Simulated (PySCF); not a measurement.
Computed IR spectrum (relative IR intensity) of a molecule C₂H₆F₂OSi. The structure is a stationary point at PBE-D3(BJ)/def2-SVP. Other conformers were not sampled. Level of theory: PySCF with PBE-D3(BJ)/def2-SVP. Frequencies are harmonic and unscaled.

Lines under 2 % of the strongest are left out, and lines within 2 cm⁻¹ are merged.

ν (cm⁻¹): 63 (w), 99 (w), 150 (m), 182 (m), 242 (w), 324 (s), 620 (w), 648 (vw), 668 (vs), 692 (m), 789 (s), 800 (vs), 866 (s), 911 (s), 1038 (s), 1048 (s), 1208 (vw), 1265 (vw), 1396 (vw), 2220 (vs), 2924 (m), 2975 (s), 3772 (s) (against the strongest line: vs over 80 %, s over 45 %, m over 15 %, w over 4 %, vw less)

Q: Pick the molecule that these values belong to.
A) FC(F)CO[SiH3]
B) CCO[SiH](F)F
C) CC(F)(F)[SiH2]O
D) O[SiH](CF)CF

A: D, O[SiH](CF)CF
